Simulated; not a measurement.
Reactions of `[SiH3][SiH]1C=N1`.

Program: an electronic-structure code. Geometries: PBE0-D4/def2-TZVP. ΔE: electronic, gas phase. CCSD(T)/CBS is the MP2 limit (def2-TZVPP, def2-QZVPP) plus CCSD(T) − MP2 in def2-TZVPP, frozen cores. This one scheme is used for every species. Double bonds are as drawn, so ΔE can hold a change between cis and trans. Functionals use def2-TZVPP. def2 core potentials past Kr. For Br, Ge, Sn outer-core shells are correlated without core-valence functions, which leaves a few kJ/mol of doubt a bond. Scalar relativity is left out up to krypton. Each species was taken in one conformer, which may not be the lowest.

```
                                                                         reaction  CCSD(T)/CBS(def2) (kJ/mol)
              `[SiH3][SiH]1C=N1` + `OBN[SiH3]` → `[SiH3]BN[SiH3]` + `O[SiH]1C=N1`                          51
`[SiH3][SiH]1C=N1` + `B[CH]([GeH3])C=N` → `B[CH]([SiH3])[GeH3]` + `N=C[SiH]1C=N1`                           ?
              `[SiH3][SiH]1C=N1` + `N=C(O)CBr` → `BrC[SiH]1C=N1` + `N=C(O)[SiH3]`                           ?
              `[SiH3][SiH]1C=N1` + `CO[SiH2]F` → `CO[SiH]1C=N1` + `F[SiH2][SiH3]`                          35
              `[SiH3][SiH]1C=N1` + `N=C(Cl)Br` → `Br[SiH]1C=N1` + `N=C([SiH3])Cl`                        -146
    `[SiH3][SiH]1C=N1` + `O[Si](F)(Cl)Cl` → `F[Si]([SiH3])(Cl)Cl` + `O[SiH]1C=N1`                          19
          `[SiH3][SiH]1C=N1` + `NC1O[SiH2]1` → `N[SiH]1C=N1` + `[SiH3]C1O[SiH2]1`                           ?
                `[SiH3][SiH]1C=N1` + `CO/C=C/O` → `O/C=C/[SiH3]` + `CO[SiH]1C=N1`                        -176
                        `[SiH3][SiH]1C=N1` + `N=CO` → `N=C[SiH]1C=N1` + `O[SiH3]`                         -78
`[SiH3][SiH]1C=N1` + `O[CH2][SnH2][SH]` → `O[SiH]1C=N1` + `[SiH3][CH2][SnH2][SH]`                        -209
```

(1) Fill in the missing values. (Best estimate.)

Largest T1 diagnostic: 0.017, for `[SiH3][SiH]1C=N1`.

## Answers

(1) Computed: `[SiH3][SiH]1C=N1` + `B[CH]([GeH3])C=N` → `B[CH]([SiH3])[GeH3]` + `N=C[SiH]1C=N1`: -15.1 kJ/mol; `[SiH3][SiH]1C=N1` + `N=C(O)CBr` → `BrC[SiH]1C=N1` + `N=C(O)[SiH3]`: +0.3 kJ/mol; `[SiH3][SiH]1C=N1` + `NC1O[SiH2]1` → `N[SiH]1C=N1` + `[SiH3]C1O[SiH2]1`: -97.9 kJ/mol.

Wall-clock times of runs on species here (5 to 13 atoms): PBE0-D4/def2-TZVPP single point (27 runs), 0.85 to 8.6 s each on 2 to 4 threads, plus one NVIDIA H100 GPU for one of the runs; PBE0-D4/def2-TZVP relaxation (27 runs), 6 to 99 s each on 2 to 4 threads, plus one NVIDIA H100 GPU for one of the runs; CCSD(T)/def2-TZVPP single point (27 runs), 5.5 s to 4.6 min each on 2 to 4 threads, plus one NVIDIA H100 GPU for one of the runs; CCSD(T)/def2-QZVPP single point, 9.2 min on 2 threads. They ran on various AMD EPYC, Arm Neoverse and Intel Xeon processors (where recorded). Some hosts and some GPUs were shared with other jobs. The program was a development build.
